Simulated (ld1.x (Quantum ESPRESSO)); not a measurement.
## Cutoff test, Os, TM

ld1.x (Quantum ESPRESSO) 7.5 input, shortened:

```
&input
   title='Os', zed=76., rel=2, dft='PBESOL', iswitch=3,
   config='[Xe] 4f14 5d6 6s2 6p0', rel_dist='average'
 /
 &inputp
   pseudotype=2, tm=.true., lloc=-1, rcloc=1.65,
   nlcc=.true.
 /
3
6S  1  0   2.00   0.00  2.05  2.05  0.0
6P  2  1   0.00   0.00  3.70  3.70  0.0
5D  3  2   6.00   0.00  2.45  2.45  0.0
 &test
   configts(1)='5d6 6s2 6p0'
 /
```

Open shells are filled in proportion to 2j + 1 (rel_dist='average').

The pseudo-atom Hamiltonian at the reference potential is diagonalised in spherical Bessel functions j_l(qr) that vanish at 20 bohr, with q² up to the cutoff. All-electron valence levels (Ry): 6s -0.4552, 6p1/2 -0.1226, 6p3/2 -0.0804, 5d3/2 -0.5096, 5d5/2 -0.4324.

Q: How do the lowest levels (Ry) of each channel move with the cutoff, and are there ghosts?

A:

| cutoff (Ry) | s #1 | s #2 | s #3 | p1/2 #1 | p1/2 #2 | p1/2 #3 | p3/2 #1 | p3/2 #2 | d3/2 #1 | d3/2 #2 | d5/2 #1 | d5/2 #2 | f #1 | f #2 | Σ f·Δε (mRy) |
| --- | --- | --- | --- | --- | --- | --- | --- | --- | --- | --- | --- | --- | --- | --- | --- |
| 8 | -2.1596 | -0.4260 | 0.0078 | -0.1225 | 0.0474 | 0.1614 | -0.0804 | 0.0540 | -0.0587 | 0.0724 | -0.0537 | 0.0727 | 0.1132 | 0.2380 | 2503.9 |
| 12 | -4.4572 | -0.4453 | 0.0074 | -0.1226 | 0.0473 | 0.1605 | -0.3748 | -0.0803 | -0.2423 | 0.0674 | -0.2210 | 0.0677 | 0.1132 | 0.2380 | 1422.3 |
| 15 | -5.2605 | -0.4503 | 0.0072 | -0.2695 | -0.1226 | 0.0476 | -1.1019 | -0.0804 | -0.3326 | 0.0664 | -0.2979 | 0.0667 | 0.1132 | 0.2380 | 919.1 |
| 21 | -6.2954 | -0.4539 | 0.0071 | -0.8949 | -0.1226 | 0.0474 | -1.7051 | -0.0804 | -0.4742 | 0.0653 | -0.4082 | 0.0657 | 0.1132 | 0.2380 | 174.7 |
| 25 | -6.4534 | -0.4539 | 0.0071 | -1.1657 | -0.1226 | 0.0474 | -1.9563 | -0.0804 | -0.4956 | 0.0651 | -0.4232 | 0.0656 | 0.1132 | 0.2379 | 69.2 |
| 35 | -6.6058 | -0.4548 | 0.0069 | -1.3961 | -0.1226 | 0.0474 | -2.1635 | -0.0804 | -0.5093 | 0.0650 | -0.4323 | 0.0655 | 0.1132 | 0.2379 | 1.9 |
| 40 | -6.6239 | -0.4550 | 0.0069 | -1.4219 | -0.1226 | 0.0474 | -2.1860 | -0.0804 | -0.5095 | 0.0650 | -0.4323 | 0.0655 | 0.1132 | 0.2379 | 0.9 |
| 50 | -6.6378 | -0.4551 | 0.0069 | -1.4461 | -0.1226 | 0.0474 | -2.2067 | -0.0804 | -0.5095 | 0.0650 | -0.4324 | 0.0655 | 0.1132 | 0.2379 | 0.6 |
| 400 | -6.6428 | -0.4552 | 0.0069 | -1.4513 | -0.1226 | 0.0474 | -2.2111 | -0.0804 | -0.5096 | 0.0650 | -0.4324 | 0.0655 | 0.1132 | 0.2379 | 0.0 |

Result: ghost states, extra bound levels that the all-electron valence spectrum of the same l lacks: s at -90.4 eV, p3/2 at -30.1 eV, p1/2 at -19.7 eV (a true bound ghost makes a file unfit for plane-wave use); 10 mRy is reached at 35 Ry and 1 mRy at 40 Ry.

Timing: the calculation behind this took 2.2 s (wall time) on one thread (processor not recorded).
